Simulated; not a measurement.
Results of a calculation; reference values are marked as such.
All-electron atom: Al3+ in [He] 2s2 2p5.5 3p0.5 (fractional occupations, a model configuration).

Code: a radial shooting solver on a logarithmic mesh with Libxc functionals. Model: Dirac Kohn-Sham, PBEsol, spin-unpolarised, spherical densities, finite nucleus; open shells are shared between the two j in proportion to 2j + 1; Fermi nuclear charge, rms radius 3.061 fm.

Energy parts (eV):
| part | energy |
|---|---|
| total | -6496.393 |
| kinetic | 6510.944 |
| electron-nucleus | -15127.455 |
| Hartree | 2576.900 |
| exchange-correlation | -456.783 |

Orbitals (lengths in bohr, moments of r in powers of bohr; r(max) is where P^2 peaks):
orbital      occ.  eigenvalue (eV)   r(max)     <r>  small-component weight
1s1/2           2        -1557.146  0.07845  0.1203                2.11e-03
2s1/2           2        -151.7629   0.4929  0.6149                2.97e-04
2p1/2     1.83333        -114.1238   0.4210  0.5816                2.77e-04
2p3/2     3.66667        -113.6577   0.4225  0.5837                2.76e-04
3p1/2    0.166667         -28.1757    1.947   2.213                4.47e-05
3p3/2    0.333333         -28.1275    1.951   2.217                4.46e-05

The highest occupied level is 3p3/2 at -28.128 eV. The density falls to 0.001 e/bohr^3 at r = 3.05 bohr.

Time and hardware: the calculation behind this took 0.05 s on one thread (processor not recorded).
